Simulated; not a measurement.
Results of a calculation; reference values are marked as such.
The erbium ion Er3+, 65 electrons, occupied as [Kr] 4d10 4f12 5s2 5p5 (not the ground configuration).

Level of theory: Dirac Kohn-Sham, SOGGA, spin-unpolarised, spherical densities, point nucleus; open shells are shared between the two j in proportion to 2j + 1 (a radial shooting solver on a logarithmic mesh with Libxc functionals).

Energy parts (Ry):
total: -26185.1636
kinetic: 28906.2913
electron-nucleus: -64671.6006
Hartree: 10127.6420
exchange-correlation: -547.4963

Orbitals (lengths in bohr, moments of r in powers of bohr; r(90%) holds 90 % of the orbital's charge):
orbital,occ.,eigenvalue (Ry),<1/r>,r(90%),small-component weight
1s1/2,2,-4212.602,77.56,0.0369,6.48e-02
2s1/2,2,-709.0617,18.65,0.134,1.45e-02
2p1/2,2,-675.4921,18.62,0.118,1.45e-02
2p3/2,4,-608.1353,16.15,0.128,1.33e-02
3s1/2,2,-160.4532,6.825,0.331,4.66e-03
3p1/2,2,-145.7251,6.741,0.323,4.60e-03
3p3/2,4,-131.5786,6.109,0.342,4.26e-03
3d3/2,4,-106.3859,5.995,0.314,4.15e-03
3d5/2,6,-103.2930,5.840,0.319,4.05e-03
4s1/2,2,-33.31222,2.854,0.731,1.50e-03
4p1/2,2,-27.43012,2.745,0.754,1.41e-03
4p3/2,4,-24.24703,2.526,0.800,1.29e-03
4d3/2,4,-14.56810,2.303,0.870,1.11e-03
4d5/2,6,-13.99030,2.249,0.887,1.07e-03
5s1/2,2,-5.90562,1.076,1.79,3.09e-04
5p1/2,1.66667,-4.28734,0.9534,2.02,2.47e-04
5p3/2,3.33333,-3.86715,0.8806,2.16,2.17e-04
4f5/2,5.14286,-2.37146,1.680,1.37,6.48e-04
4f7/2,6.85714,-2.29045,1.653,1.40,6.32e-04
5d3/2,0,-1.82024,0.6109,3.16,1.06e-04
5d5/2,0,-1.78296,0.5976,3.22,1.02e-04
6s1/2,0,-1.71082,0.4295,4.23,6.31e-05
6p1/2,0,-1.33204,0.3721,4.90,4.95e-05
6p3/2,0,-1.26086,0.3541,5.14,4.62e-05

The highest occupied level is 4f7/2 at -31.163 eV. Summed over all electrons, <r^2> = 32.95 bohr^2, which gives a Langevin (diamagnetic) susceptibility term of -26.1 x 10^-6 cm^3/mol. The density falls to 0.001 e/bohr^3 at r = 3.16 bohr.

The run behind this took 0.22 s of wall time on one thread (processor not recorded).
